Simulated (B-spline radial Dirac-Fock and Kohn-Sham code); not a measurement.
**Ionisation energies of protactinium ions, computed and tabulated**

Level of theory: Dirac-Fock (average of configuration) total-energy differences with a finite nucleus, the Breit interaction including its frequency dependence, and self-energy and vacuum-polarisation corrections; a radial B-spline solver. Each value is the difference of the configuration-average energies of two neighbouring ions in their tabulated ground configurations. Electron correlation is not included. NIST's values refer to the lowest levels; many for high charge states are themselves semi-empirical or theoretical. Where a p, d or f shell is open in either ion the computed value averages over both j values and all terms, while the table refers to the lowest levels; that difference holds spin-orbit splitting (largest in heavy or highly charged ions), term energies where several electrons share open shells, and correlation, and it can reach 10 % or more.

```
  ion  configuration  computed (eV)   NIST (eV)         kind  NIST − computed (eV)
Pa³⁷⁺  [Kr] 4d10 4f8         1614.9   1600 ± 80  theoretical                -14.91
Pa³⁸⁺  [Kr] 4d10 4f7         1683.6   1670 ± 80  theoretical                -13.55
Pa³⁹⁺  [Kr] 4d10 4f6         1753.2   1760 ± 90  theoretical                 +6.76
Pa⁴⁰⁺  [Kr] 4d10 4f5         1824.0   1830 ± 90  theoretical                 +6.02
Pa⁴¹⁺  [Kr] 4d10 4f4         1895.8  1910 ± 100  theoretical                +14.25
Pa⁴²⁺  [Kr] 4d10 4f3         1968.6  1980 ± 100  theoretical                +11.43
Pa⁴³⁺  [Kr] 4d10 4f2         2042.4  2060 ± 100  theoretical                +17.59
Pa⁴⁴⁺  [Kr] 4d10 4f1         2117.3  2130 ± 110  theoretical                +12.73
Pa⁴⁵⁺      [Kr] 4d10         2503.7    2483 ± 4  theoretical                -20.71
Pa⁴⁶⁺       [Kr] 4d9         2573.9    2550 ± 4  theoretical                -23.91
Pa⁴⁷⁺       [Kr] 4d8         2644.7    2620 ± 4  theoretical                -24.74
Pa⁴⁸⁺       [Kr] 4d7         2716.2    2696 ± 4  theoretical                -20.20
Pa⁴⁹⁺       [Kr] 4d6         2788.3    2766 ± 4  theoretical                -22.28
Pa⁵⁰⁺       [Kr] 4d5         2861.0    2837 ± 4  theoretical                -23.98
Pa⁵¹⁺       [Kr] 4d4         2934.3    2968 ± 4  theoretical                +33.69
Pa⁵²⁺       [Kr] 4d3         3008.3    3040 ± 4  theoretical                +31.73
```

Q: Where in this range is the largest relative jump, and why?

A: From Pa⁴⁴⁺ (2117.3 eV) to Pa⁴⁵⁺ (2503.7 eV), a factor of 1.18. The configuration goes from [Kr] 4d10 4f1 to [Kr] 4d10, so the next electron comes out of a deeper subshell.
